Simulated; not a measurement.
Reaction (silylene formation by 1,1-elimination): `C=CN(C)[SiH2]Cl` → `C=CNC` + `[SiH]Cl`

Calculated with an electronic-structure code (gas phase, PBE0-D4/def2-TZVP geometries, no zero-point term in ΔE). CCSD(T)/CBS adds triple-zeta CCSD(T) − MP2 to the extrapolated MP2 energy (def2 sets, frozen cores). This one scheme is used for every species. Functionals use def2-TZVPP. B3LYP here is the variant with VWN-RPA as its local correlation; programs differ in this. HSE06 is defined as in plane-wave codes. One conformer a species, not always the lowest.

`C=CN(C)[SiH2]Cl`:

```xyz
14

C    -2.132    0.033   -0.502
C    -1.139   -0.154    0.368
N     0.203    0.120    0.163
C     0.583    0.649   -1.129
Si    1.404   -0.417    1.265
Cl    2.191   -2.260    0.777
H    -1.977    0.413   -1.503
H    -3.145   -0.201   -0.207
H    -1.358   -0.547    1.357
H     1.654    0.854   -1.147
H     0.352   -0.056   -1.935
H     0.050    1.584   -1.329
H     2.538    0.531    1.225
H     0.775   -0.547    2.595
```

`C=CNC`:

```xyz
11

C     0.850   -1.244    1.309
C     0.577   -0.164    0.574
N    -0.046   -0.133   -0.651
C    -0.801    1.037   -1.029
H     0.538   -2.238    1.008
H     1.418   -1.150    2.223
H     0.901    0.818    0.914
H    -0.470   -1.008   -0.921
H    -1.732    1.167   -0.459
H    -0.186    1.927   -0.877
H    -1.050    0.987   -2.090
```

`[SiH]Cl`:

Z-matrix (Å, degrees):
```
Si
Cl 1 2.077
H 1 1.529 2 94.7
```

```
             level  ΔE (eV)  difference from CCSD(T)/CBS
            PBE-D4     2.64                        -0.17
           PBE0-D4     2.80                        -0.01
          HSE06-D4     2.79                        -0.02
           ωB97X-V     2.86                         0.05
            B2PLYP     2.67                        -0.14
              BLYP     2.23                        -0.58
             B3LYP     2.44                        -0.37
           r2SCAN0     2.91                         0.10
RPA@PBE/def2-TZVPP     2.57                        -0.24
     CCSD/def2-SVP     2.58                        -0.23
  CCSD(T)/def2-SVP     2.61                        -0.20
    MP2/def2-TZVPP     3.00                         0.19
CCSD(T)/def2-TZVPP     2.76                        -0.05
     HF/def2-QZVPP     2.60                        -0.21
    MP2/def2-QZVPP     3.04                         0.23
      HF/CBS(def2)     2.60                        -0.21
       CCSD(T)/CBS     2.81                            0
```

Largest T1 diagnostic among the species: 0.013.

From BLYP to BHLYP (50 % exact exchange), in def2-TZVPP and without D4, ΔE moves by +0.44 eV. The D4 term adds +0.23 eV with B3LYP and +0.13 eV with PBE0; it sums over pairs of atoms, weighted by their polarisabilities, and B3LYP, whose exchange is more repulsive, gets the larger term.

CCSD(T)/CBS has its own doubt, a few kJ/mol and more with outer-core shells, so smaller differences from it don't rank the levels.

Wall-clock times of runs on species here (3 to 14 atoms): PBE-D4/def2-TZVPP single point (3 runs), 1.2 to 6.5 s each on 2 threads; HSE06-D4/def2-TZVPP single point, 3 s on 2 threads; wB97X-V/def2-TZVPP single point (3 runs), 2.5 to 22 s each on 2 threads; CCSD(T)/def2-TZVPP single point (3 runs), 2.2 s to 1.8 min each on 2 threads, plus one NVIDIA H100 GPU for one of the runs; CCSD(T)/def2-QZVPP single point, 16 s on 2 threads; PBE0-D4/def2-TZVP vibrational analysis (3 runs), 11 s to 2.2 min each on 2 threads, plus one NVIDIA H100 GPU for one of the runs. The processor wasn't recorded. Some GPUs were shared, so the times are rough. The program was a development build.
